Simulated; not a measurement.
Reactions of CH10N2Si2 (`N[SiH2]C(N)[SiH3]`).

Isolated molecules relaxed with PBE0-D4/def2-TZVP; ΔE leaves out vibrations. CCSD(T)/CBS adds triple-zeta CCSD(T) − MP2 to the extrapolated MP2 energy (def2 sets, frozen cores). This one scheme is used for every species. Double bonds are as drawn, so ΔE can hold a change between cis and trans. Functionals use def2-TZVPP. B3LYP here is the variant with VWN-RPA as its local correlation; programs differ in this. Elements past krypton have def2 core potentials. For Ga, Ge, Se, Te outer-core shells are correlated without core-valence functions, which leaves a few kJ/mol of doubt a bond. Scalar relativity is left out up to krypton. Each species was taken in one conformer, which may not be the lowest.

| reaction | PBE0-D4 (kcal/mol) | B3LYP-D4 (kcal/mol) | PBE-D4 (kcal/mol) |
| --- | --- | --- | --- |
| `N[SiH2]C(N)[SiH3]` + H₂Te → `N[SiH2][TeH]` + `NC[SiH3]` | -16.7 | -15.8 | -16.3 |
| `N[SiH2]C(N)[SiH3]` + `NCN` → `NCN[SiH2]N` + `NC[SiH3]` | -14.3 | -15.6 | -13.3 |
| `N[SiH2]C(N)[SiH3]` + `CO[SiH2]O[SiH3]` → `[SiH3]O[SiH2]O[SiH3]` + `CC(N)[SiH2]N` | -37.8 | -39.3 | -35.5 |
| `N[SiH2]C(N)[SiH3]` + `N=C[SeH]` → `N=C[SiH2]N` + `NC([SiH3])[SeH]` | 7.5 | 6.7 | 8.0 |
| `N[SiH2]C(N)[SiH3]` + `O=C(S)[SeH]` → `N[SiH2]C(=O)[SeH]` + `NC([SiH3])S` | 4.8 | 4.2 | 5.0 |
| `N[SiH2]C(N)[SiH3]` + `O[Si](O)(O)F` → `NC([SiH3])[SiH2]O` + `N[Si](O)(O)F` | -0.1 | -0.3 | -0.3 |
| `N[SiH2]C(N)[SiH3]` + `C/N=C/NC` → `C/N=C/N[SiH3]` + `CC(N)[SiH2]N` | -19.6 | -20.6 | -18.3 |
| `N[SiH2]C(N)[SiH3]` + `[NH2][GeH3]` → `[SiH3][NH][GeH3]` + `NC[SiH2]N` | -13.4 | -14.8 | -11.8 |
| `N[SiH2]C(N)[SiH3]` + `[OH][Ga]([F])[F]` → `[F][Ga]([F])[O][SiH3]` + `NC[SiH2]N` | -22.2 | -24.8 | -19.9 |
| `N[SiH2]C(N)[SiH3]` + CH₃NH₂ → `CNC(N)[SiH3]` + `N[SiH3]` | 12.2 | 11.7 | 11.7 |

Question: Give the CCSD(T)/CBS values in the same order. (An estimate is asked.)

Answer: the program gave: -16.4, -15.3, -41.0, 5.3, 3.4, -0.1, -22.1, -14.9, -24.6, 12.5 kcal/mol.

Largest T1 diagnostic: 0.015, for `O=C(S)[SeH]`.

Wall times of runs on species here (3 to 15 atoms): PBE-D4/def2-TZVPP single point (28 runs), 0.3 to 6.5 s each on 2 to 4 threads, plus one NVIDIA H100 GPU for one of the runs; CCSD(T)/def2-TZVPP single point (28 runs), 0.75 s to 18 min each on 2 to 4 threads, plus one NVIDIA H100 GPU for one of the runs. They ran on various AMD EPYC, Arm Neoverse and Intel Xeon processors (where recorded). Some hosts and some GPUs were shared, so the times are rough. The program was a development build.
